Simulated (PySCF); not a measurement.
C$_{2}$H$_{3}$O$_{2}$ (SMILES CO[C]=O), doublet, at a GFN2-xTB geometry; HF/6-31G** (PySCF).

Starting point, a job that works:

Input for PySCF:
```python
from pyscf import gto, scf

mol = gto.Mole()
mol.atom = '''
    C    -0.93387820   -0.06541199    0.01318371
    O    -0.95258739   -1.26170140    0.00490787
    O    -0.02803634    0.83430160    0.00637219
    C     1.38446796    0.45047108   -0.01701847
    H     1.94352282    1.38117052   -0.01853930
    H     1.61200272   -0.14253780    0.86761719
    H     1.58592576   -0.12978890   -0.91630983
'''
mol.basis = '6-31g**'
mol.spin = 1
mol.verbose = 4
mol.build()

mf = scf.UHF(mol)
mf.kernel()
mf.analyze()
```

It converges to -227.15618 Eh.

Edit:
```diff
-    H     1.58592576   -0.12978890   -0.91630983
 '''
```

Task: Predict the outcome of the edited job.

Result: The line of atom 7 (H) was lost. The program stops before any SCF cycle: `RuntimeError: Electron number 30 and spin 1 are not consistent`.

Edit:
```diff
 mol.atom = '''
-    C    -0.93387820   -0.06541199    0.01318371
-    O    -0.95258739   -1.26170140    0.00490787
-    O    -0.02803634    0.83430160    0.00637219
-    C     1.38446796    0.45047108   -0.01701847
-    H     1.94352282    1.38117052   -0.01853930
-    H     1.61200272   -0.14253780    0.86761719
-    H     1.58592576   -0.12978890   -0.91630983
+C    -1.76477403   -0.12361075    0.02491360
+O    -1.80012928   -2.38427010    0.00927453
+O    -0.05298100    1.57660153    0.01204169
+C     2.61626527    0.85126697   -0.03216025
+H     3.67272585    2.61003401   -0.03503420
+H     3.04624365   -0.26935740    1.63955887
+H     2.99696534   -0.24526548   -1.73157462
 '''
```

Task: Predict the outcome of the edited job.

Result: Coordinates in bohr were typed where the program reads ångström. The run doesn't converge: `SCF not converged.`.

Edit:
```diff
 mol.spin = 1
+mol.max_memory = 4
 mol.build()
```

Task: What does the program do after this edit?

Result: max_memory was typed in GB, but PySCF reads MB. The program accepts it and gives the same energy as the correct input, -227.15618 Eh, so here the slip does no harm.

Edit:
```diff
 mol.basis = '6-31g**'
-mol.spin = 1
+mol.spin = 3
 mol.build()
```

Task: Predict the outcome of the edited job.

Result: The spin was typed as 3, another state of the same parity. The run ends without an error, but with the wrong result: -226.95678 Eh against -227.15618 Eh for the correct input (125.1 kcal/mol). Signs: electrons (alpha, beta) 17, 14 in place of 16, 15; <S^2> 3.76 in place of 0.76.
